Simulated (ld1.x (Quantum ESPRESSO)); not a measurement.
## radium (Ra) TM: all-electron and pseudo phase curves

```json
{
 "Element": "radium (Ra)",
 "Generator": "ld1.x (Quantum ESPRESSO) 7.5",
 "Type": "norm-conserving Troullier–Martins (Kleinman–Bylander form)",
 "Functional": "PBE",
 "Relativity": "scalar-relativistic",
 "Frozen core": "[Rn]",
 "Valence charge": "2",
 "Reference configuration": "6d0 7s0.5 7p0 (charge +1.5)",
 "Partial waves": "7s (bound): rc 3.30 bohr; 7p (bound, empty): rc 4.05 bohr; 6d (bound, empty): rc 3.75 bohr",
 "Local potential": "all-electron potential smoothed inside 2.75 bohr (lloc = -1)",
 "Core correction": "none"
}
```

The phase is arctan(r·u′/u) with u = r·R(r), unwrapped; energies in Ry, scanned from -3 to 5 Ry. A pole is an energy at which the radial function vanishes at the test radius. The pseudo phase is shifted by a multiple of π to meet the all-electron one at the reference energy, and phase errors are pseudo minus all-electron; the curves can meet again beyond the range given. Levels narrower than the energy grid can be missing from the lists of poles. Where the grid stepped over a known ghost or core level, its pole and its step of π were put in at the level’s energy.

| channel | radius (bohr) | reference energy (Ry) | poles, all-electron | poles, pseudo | unbroken range about the reference energy with phases within 0.05 rad | phase error 1 Ry above the reference energy (rad) |
| --- | --- | --- | --- | --- | --- | --- |
| s | 4.39 | -0.74 | -0.06, 3.35 | -2.92, -0.10, 1.47, 4.81 | -2.9 to 0.3 | -0.047 |
| p | 4.39 | -0.49 | -1.83, 0.77, 4.48 | -1.21, 0.59, 2.84 | -1.1 to 0.7 | -0.034 |
| d | 4.39 | -0.65 | -0.38, 2.18 | -0.38, 1.95, 4.95 | below 0.4 | -0.026 |

Note: ghost states, extra bound levels that the all-electron valence spectrum of the same l lacks: s at -39.8 eV, p at -16.7 eV. A true bound ghost makes a file unfit for plane-wave use.

Phases in the d channel:

```json
{"E (Ry)": "-3.00", "all-electron": "1.422", "pseudo": "1.422"}
{"E (Ry)": "-2.52", "all-electron": "1.403", "pseudo": "1.403"}
{"E (Ry)": "-2.04", "all-electron": "1.375", "pseudo": "1.375"}
{"E (Ry)": "-1.56", "all-electron": "1.322", "pseudo": "1.322"}
{"E (Ry)": "-1.08", "all-electron": "1.161", "pseudo": "1.161"}
{"E (Ry)": "-0.60", "all-electron": "-1.223", "pseudo": "-1.224"}
{"E (Ry)": "-0.12", "all-electron": "-1.709", "pseudo": "-1.711"}
{"E (Ry)": "0.36", "all-electron": "-1.994", "pseudo": "-2.022"}
{"E (Ry)": "0.84", "all-electron": "-3.800", "pseudo": "-3.994"}
{"E (Ry)": "1.32", "all-electron": "-4.521", "pseudo": "-4.562"}
{"E (Ry)": "1.80", "all-electron": "-4.656", "pseudo": "-4.687"}
{"E (Ry)": "2.28", "all-electron": "-4.725", "pseudo": "-4.766"}
{"E (Ry)": "2.76", "all-electron": "-4.785", "pseudo": "-4.874"}
{"E (Ry)": "3.24", "all-electron": "-4.870", "pseudo": "-5.457"}
{"E (Ry)": "3.72", "all-electron": "-5.134", "pseudo": "-7.589"}
{"E (Ry)": "4.20", "all-electron": "-7.212", "pseudo": "-7.766"}
{"E (Ry)": "4.68", "all-electron": "-7.675", "pseudo": "-7.829"}
```

Timing: the calculation behind this took 4.9 s of wall time on one thread (processor not recorded).
